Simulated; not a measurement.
Pulling on the Be1–Cl3 bond in BeClH (SMILES [BeH][Cl]) (multiplicity 1 held, fragments rigid). Energies count from the point at 1.806 Å.
Geometry at that point (charge 0, multiplicity 1):
```csv
atom,x (Å),y (Å),z (Å)
Be,0.0000,0.0000,-1.3353
H,0.0000,0.0000,-2.6579
Cl,0.0000,0.0000,0.4705
```

Restricted levels (R-, RO-) in cc, def2 and unpolarised 6-31G sets keep to the state of the molecule at rest.

Cores are frozen in the correlated methods.

Run with an electronic-structure code (Gaussian basis) for Hartree–Fock, density functionals and correlated methods. Each number belongs to the level named beside it.

Problem. One of these levels gives 669.9 kJ/mol for the energy at R = 5.779 Å. Name it.
(A) R-PBE/aug-cc-pV(T+d)Z
(B) R-MP2/aug-cc-pV(T+d)Z
(C) R-CCSD(T)/aug-cc-pV(T+d)Z

Solution. B, R-MP2/aug-cc-pV(T+d)Z. The others give 568.7 (R-PBE/aug-cc-pV(T+d)Z), 156.5 (R-CCSD(T)/aug-cc-pV(T+d)Z). The R-CCSD(T) value is far too low because restricted coupled cluster breaks down at this distance (T1 = 0.25, with a triples correction of −0.19 hartree against −0.01 at 1.806 Å): it is a failure of the method, not the bond's true energy.

Doubts at one or more of the structures used: a restricted determinant that unrestricted orbitals would lower (R-PBE/aug-cc-pV(T+d)Z, R-MP2/aug-cc-pV(T+d)Z, R-CCSD(T)/aug-cc-pV(T+d)Z); other coupled-cluster roots lie near (R-CCSD(T)/aug-cc-pV(T+d)Z); T1 above 0.05 (R-CCSD(T)/aug-cc-pV(T+d)Z).

The program is an electronic-structure code.
